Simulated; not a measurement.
Reactions of C3H7BO2, SMILES `CBOC(C)=O`.

Calculated with an electronic-structure code (gas phase, PBE0-D4/def2-TZVP geometries, no zero-point term in ΔE). CBS: MP2 limit from def2 TZ/QZ plus the TZ coupled-cluster correction, frozen cores. This one scheme is used for every species, atoms too. Open shells (•) are unrestricted, without spin–orbit coupling. Spin–orbit coupling would lower the free atoms: a little for B, C, O. Bonds to As, Ge are less sure, by a few kJ/mol each and by 10 to 20 or more in all where they break to atoms, as the def2 sets lack core-valence functions. Scalar relativity is left out up to krypton. Each species was taken in one conformer, which may not be the lowest.

(1) Order these by ΔE at CCSD(T)/CBS, lowest first. (Estimate.)
A. `CBOC(C)=O` → `CBOC=O` + `[CH2]` (triplet)
B. `CBOC(C)=O` + `[CH3][Ge]([NH2])([OH])[Cl]` → `C[O][Ge]([CH3])([NH2])[Cl]` + `CBOC=O`
C. `CBOC(C)=O` → B• + 3 C• + 7 H• + 2 O•
D. `CBOC(C)=O` + `[SiH3]N[AsH2]` → `C[AsH]N[SiH3]` + `BOC(C)=O`
E. `CBOC(C)=O` + `C#CC` → `C#CCC(C)=O` + `CBO`
F. `CBOC(C)=O` + HCl → `CC(=O)OBCl` + CH₄
G. `CBOC(C)=O` + H₂O → `CBOC(=O)O` + CH₄
H. `CBOC(C)=O` → `BOC(C)=O` + `[CH2]` (triplet)

Largest T1 diagnostic: 0.015, for `BOC(C)=O`.

Results:

(1) F (-86.5 kJ/mol), G (-16.8 kJ/mol), E (+17.7 kJ/mol), D (+29.8 kJ/mol), B (+88.4 kJ/mol), A (+467.0 kJ/mol), H (+489.6 kJ/mol), C (+5452.9 kJ/mol).

Wall-clock times of runs on species here (2 to 14 atoms): PBE0-D4/def2-TZVP relaxation (16 runs), 0.65 to 38 s each on 2 to 4 threads, plus one NVIDIA H100 GPU for 2 of the runs; PBE0-D4/def2-TZVP vibrational analysis (13 runs), 0.8 s to 3.5 min each on 2 to 4 threads. They ran on various AMD EPYC, Arm Neoverse and Intel Xeon processors (where recorded). Some hosts and some GPUs were shared, and the program was a development build.
